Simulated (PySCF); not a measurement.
C3H6OSi, SMILES O=C1CC[SiH2]1. Heavy atoms are numbered as in [O:1]=[C:2]1[CH2:3][CH2:4][SiH2:5]1. Hydrogens are named by the atom that carries them.

The structure is a stationary point at ωB97X-D3(BJ)/def2-SVP. The structure was generated by enumeration, and PubChem lists no compound with its InChIKey, so it may never have been made.

Calculation: PBE/def2-TZVP in PySCF.

ESP charges are fitted to the potential on shells at 1.4 to 2.0 van der Waals radii. Atomic charges (e), one atom of each kind:

```
atom        meta-Löwdin  Mulliken  Löwdin    IAO  ESP fit
----------  -----------  --------  ------  -----  -------
O1                  [?]     -0.20    0.17  -0.34    -0.45
C2                 0.18      0.05   -0.40   0.16     0.51
C3 (CH2)            [?]     -0.10   -0.24  -0.33    -0.31
C4 (CH2)            [?]     -0.33   -0.36  -0.55    -0.19
Si5 (SiH2)         0.46      0.12    0.32   0.59     0.08
H on C3            0.14      0.12    0.14   0.17     0.12
H on C4             [?]      0.12    0.13   0.16     0.09
H on Si5          -0.07     -0.01   -0.02  -0.09    -0.04
```

Some entries are withheld; supply them. (Estimate from the structure and the level; the computed values follow.)


- O1, meta-Löwdin: -0.33
- C3 (CH2), meta-Löwdin: -0.27
- C4 (CH2), meta-Löwdin: -0.45
- H on C4, meta-Löwdin: 0.13

Computed Mayer and Wiberg (Löwdin basis) orders of the bonds:
```json
[
 {"bond": "O1–C2", "Mayer": "2.13", "Wiberg": "2.79"},
 {"bond": "C2–C3", "Mayer": "0.85", "Wiberg": "1.18"},
 {"bond": "C3–C4", "Mayer": "1.00", "Wiberg": "1.20"},
 {"bond": "C2–Si5", "Mayer": "0.95", "Wiberg": "1.00"},
 {"bond": "C4–Si5", "Mayer": "1.01", "Wiberg": "1.11"}
]
```
